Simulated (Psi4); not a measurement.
F$_{3}$In, charge +1, doublet, geometry from GFN2-xTB (such geometries of metal compounds can be far from the true shape) (a state made from the parent by changing its charge; the spin is typed, not shown lowest) (core potentials on In).

Input for Psi4:
```
memory 2 GB

molecule {
1 2
In   -0.01118697    0.00554822   -0.00431998
F    -1.76658768   -1.12801102    0.05151551
F     0.06454339    1.97214584   -0.70878044
F     1.76295114   -0.87434178    0.68078484
}

set {
  basis def2-svp
  reference uks
}

energy('pbe')
print_variables()
```

### Question
What does this run give for the nuclear repulsion energy, number of basis functions, <S^2>, total energy?

### Answer

| Item | Value |
|---|---|
| nuclear repulsion energy | 178.9198 Eh |
| number of basis functions | 68 |
| <S^2> | 0.753 |
| total energy | -488.7406 Eh |

These values belong to the state on which the SCF converged, which isn't shown to be the lowest.
